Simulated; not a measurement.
Computed with an electronic-structure code on PBE0-D4/def2-TZVP structures; ΔE is electronic, products minus reactants. CCSD(T)/CBS adds triple-zeta CCSD(T) − MP2 to the extrapolated MP2 energy (def2 sets, frozen cores). DFT in def2-TZVPP. Each species was taken in one conformer, which may not be the lowest.

`BSBS` + `C[SiH](Cl)CCl` → `BSBC` + `S[SiH](Cl)CCl`  (redistribution)

**Question.** Is it downhill or uphill in electronic energy at CCSD(T)/CBS, and by how much? (An estimate is asked.)

**Answer.** Computed: Uphill: ΔE = +22.5 kJ/mol.

**Question.** What do these levels give: r2SCAN-D4, PBE0-D4, B2PLYP, HF/def2-TZVPP, CCSD/def2-TZVPP, CCSD(T)/def2-TZVPP, HF/def2-QZVPP, MP2/def2-QZVPP, SCS-MP2/def2-QZVPP, HF/CBS(def2), MP2/CBS(def2), CCSD/CBS(def2)? (An estimate is asked.)

**Answer.** The program gave: r2SCAN-D4 25.6, PBE0-D4 23.7, B2PLYP 25.0, HF/def2-TZVPP 17.9, CCSD/def2-TZVPP 24.3, CCSD(T)/def2-TZVPP 26.0, HF/def2-QZVPP 17.5, MP2/def2-QZVPP 22.9, SCS-MP2/def2-QZVPP 22.5, HF/CBS(def2) 17.4, MP2/CBS(def2) 21.5, CCSD/CBS(def2) 20.8 kJ/mol.

Largest T1 diagnostic among the species: 0.015.

In def2-TZVPP, CCSD(T) changes the Hartree–Fock value by +8.1 kJ/mol (the triples alone add +1.7 kJ/mol) and MP2 changes it by +7.1 kJ/mol.

Wall-clock times of runs on species here (8 to 11 atoms): PBE0-D4/def2-TZVPP single point (4 runs), 1.6 to 3.9 s each; PBE0-D4/def2-TZVP vibrational analysis (3 runs), 72 s to 2.5 min each. They ran on 2 to 4 threads of various Arm Neoverse and Intel Xeon processors (where recorded). Some hosts were shared, so the times are rough. The program was a development build.
